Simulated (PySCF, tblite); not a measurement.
A database entry of computed molecular properties. Lists by class give the value and the number of equivalent atoms.

```json
{
 "formula": "C4H12O3Si2",
 "smiles": "CC[Si@H]([SiH3])OC(=O)OC",
 "charge": 0,
 "multiplicity": 1,
 "geometry_level": "GFN2-xTB",
 "atoms_angstrom": [
  ["C", -3.388, -1.007, 0.036],
  ["C", -1.944, -1.261, -0.373],
  ["Si", -0.741, -0.173, 0.619],
  ["Si", -0.749, 2.107, 0.24],
  ["O", 0.742, -0.81, 0.109],
  ["C", 1.825, -0.095, 0.144],
  ["O", 1.876, 1.071, 0.443],
  ["O", 2.884, -0.824, -0.2],
  ["C", 4.134, -0.146, -0.222],
  ["H", -3.528, -1.225, 1.092],
  ["H", -3.655, 0.033, -0.129],
  ["H", -4.073, -1.632, -0.534],
  ["H", -1.841, -1.068, -1.443],
  ["H", -1.71, -2.317, -0.227],
  ["H", -0.765, -0.61, 2.027],
  ["H", -0.144, 2.887, 1.316],
  ["H", -2.148, 2.566, 0.136],
  ["H", -0.128, 2.481, -1.034],
  ["H", 4.262, 0.448, 0.684],
  ["H", 4.893, -0.922, -0.287],
  ["H", 4.189, 0.514, -1.09]
 ],
 "electronic_structure_code": "PySCF",
 "results": {
  "GFN2-xTB geometry": {
   "point_group": "C1",
   "rotational_constants_GHz": [1.983, 0.647, 0.511]
  },
  "PBE0/pcSseg-1 ground state and GIAO shieldings, non-relativistic": {
   "dipole_D": 1.05,
   "homo_eV": -8.17,
   "lumo_eV": -0.21,
   "shift_vs_computed_TMS_C_by_class_ppm": [
    [163.0, 1],
    [56.4, 1],
    [11.5, 1],
    [7.3, 1]
   ],
   "shift_vs_computed_TMS_H_by_class_ppm": [
    [5.26, 1],
    [3.92, 3],
    [3.63, 3],
    [1.53, 1],
    [1.12, 1],
    [1.01, 3]
   ],
   "shielding_other_nuclei_by_class_ppm": [
    ["O", 24.1, 1],
    ["O", 181.1, 1],
    ["O", 185.0, 1],
    ["Si", 340.7, 1],
    ["Si", 469.6, 1]
   ],
   "charges_hirshfeld_e_by_atom": [-0.12, -0.16, 0.35, 0.19, -0.19, 0.27, -0.25, -0.11, -0.03, 0.04, 0.04, 0.04, 0.04, 0.05, -0.08, -0.07, -0.09, -0.07, 0.05, 0.06, 0.05]
  },
  "GFN2-xTB harmonic vibrations, gas phase": {
   "strongest_ir_bands_cm-1_km_per_mol_modes": [
    [816.1, 267.0, 1],
    [1262.2, 978.0, 1],
    [1758.1, 492.9, 1],
    [2151.2, 356.4, 1],
    [2234.8, 280.1, 1],
    [2281.2, 256.6, 1]
   ],
   "zpe_kcal_per_mol": 95.8
  }
 }
}
```

With B = h/(8π²I), that is 505.379 GHz u Å² over I, the principal moments of inertia are 254.9, 781.5 and 989.4 u Å² (most abundant isotopes). The rotational constants make it an asymmetric top with κ = (2B − A − C)/(A − C) = -0.82, nearer the prolate limit (−1). A dipole of 1.05 D is allowed in C1, and pure rotational transitions are dipole-allowed. The zero-point energy, half the sum of the 57 harmonic wavenumbers, equals 33520 cm⁻¹ or 401 kJ/mol. The dipole equals about 3.5 × 10⁻³⁰ C·m (1 D = 3.33564 × 10⁻³⁰ C·m).

One conformer (not necessarily the lowest) at the GFN2-xTB geometry, without solvent or vibrations. NMR classes are plain means over equivalent atoms (diastereotopic ones count apart unless rotation or inversion swaps them), as if these changed places fast; in this geometry the members of some classes differ.

For the NMR shielding job (PBE0/pcSseg-1), hardware: one thread of an Intel Xeon Platinum 8488C (shared host). Cost: 66 s wall, 1.1 GiB resident at most.

The values belong to the conformer `[CH3:1][CH2:2][Si@H:3]([SiH3:4])[O:5][C:6](=[O:7])[O:8][CH3:9]`: C1–C2–Si3–Si4 -69°, C2–Si3–O5–C6 155°, Si3–O5–C6–O7 -5°, O5–C6–O8–C9 179°.
